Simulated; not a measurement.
C$_{2}$H$_{6}$Cl$_{2}$Ti (`[CH3][Ti]([CH3])([Cl])[Cl]`). The species carries charge 0 and has multiplicity 1. The structure was optimised at the PBE0-D4/def2-TZVP level.

```xyz
11

C     1.318   -0.990   -0.186
Ti   -0.098    0.363   -0.736
C    -1.217    0.616    0.944
Cl    0.901    2.261   -1.192
Cl   -1.364   -0.552   -2.276
H     0.829   -1.918    0.125
H     1.974   -1.189   -1.039
H     1.906   -0.580    0.641
H    -2.014    1.338    0.739
H    -1.657   -0.343    1.232
H    -0.578    0.994    1.749
```

Problem. What is the dipole moment at r2SCAN/def2-TZVPP? (An estimate is asked.)

Solution. The program gave: 1.89 D, with components (0.22, -0.83, 1.68) D in this frame, pointing from negative to positive charge.

Problem. And with PBE, B3LYP, ωB97M-V? (Estimate.)

Solution. The program gave: PBE 1.72 D, B3LYP 1.91 D, ωB97M-V 1.99 D.

Problem. Give the Mulliken charges with r2SCAN, ωB97M-V, B3LYP in def2-TZVPP. (Estimate.)

Solution. Computed: 
```json
{"atom": "C1", "r2SCAN": "-0.40", "ωB97M-V": "-0.49", "B3LYP": "-0.48"}
{"atom": "Ti2", "r2SCAN": "0.70", "ωB97M-V": "0.53", "B3LYP": "0.71"}
{"atom": "C3", "r2SCAN": "-0.40", "ωB97M-V": "-0.49", "B3LYP": "-0.48"}
{"atom": "Cl4", "r2SCAN": "-0.24", "ωB97M-V": "-0.19", "B3LYP": "-0.24"}
{"atom": "Cl5", "r2SCAN": "-0.24", "ωB97M-V": "-0.19", "B3LYP": "-0.24"}
{"atom": "H6", "r2SCAN": "0.09", "ωB97M-V": "0.14", "B3LYP": "0.12"}
{"atom": "H7", "r2SCAN": "0.10", "ωB97M-V": "0.14", "B3LYP": "0.12"}
{"atom": "H8", "r2SCAN": "0.09", "ωB97M-V": "0.14", "B3LYP": "0.12"}
{"atom": "H9", "r2SCAN": "0.10", "ωB97M-V": "0.14", "B3LYP": "0.12"}
{"atom": "H10", "r2SCAN": "0.09", "ωB97M-V": "0.14", "B3LYP": "0.12"}
{"atom": "H11", "r2SCAN": "0.09", "ωB97M-V": "0.14", "B3LYP": "0.12"}
```

B3LYP here is the variant with VWN-RPA as its local correlation; programs differ in this.

Wall-clock times of runs on this molecule (11 atoms): PBE0-D4/def2-TZVPP single point, 3 s; B97M-V/def2-TZVPP single point, 7 s; wB97M-V/def2-TZVPP single point, 11 s; PBE0-D4/def2-TZVP relaxation, 22 s; PBE0-D4/def2-TZVP vibrational analysis, 2.2 min. They ran on 4 threads of Intel Xeon 6975P-C. The hosts were shared with other jobs. The program was a development build.
